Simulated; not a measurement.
Values are calculated unless marked as measured or tabulated.
All-electron atom: Th72+ in [Ar]. Level of theory: Dirac Kohn-Sham, BLYP, spin-unpolarised, spherical densities, finite nucleus; Fermi nuclear charge, rms radius 5.7848 fm (a radial shooting solver on a logarithmic mesh with Libxc functionals).

Spin-orbit splittings of the eigenvalues, e(l+1/2) - e(l-1/2), with zeta = 2 splitting/(2l+1) and mean radii in bohr:

shell  occ.  splitting (eV)  zeta (eV)  <r> j=l-1/2  <r> j=l+1/2
2p        6            3487       2324      0.04708      0.05677
3p        6           923.5      615.7       0.1338       0.1487
3d        0           202.8      81.12       0.1266       0.1311

Cost: the run behind this took 0.06 s of wall time on one thread (processor not recorded).
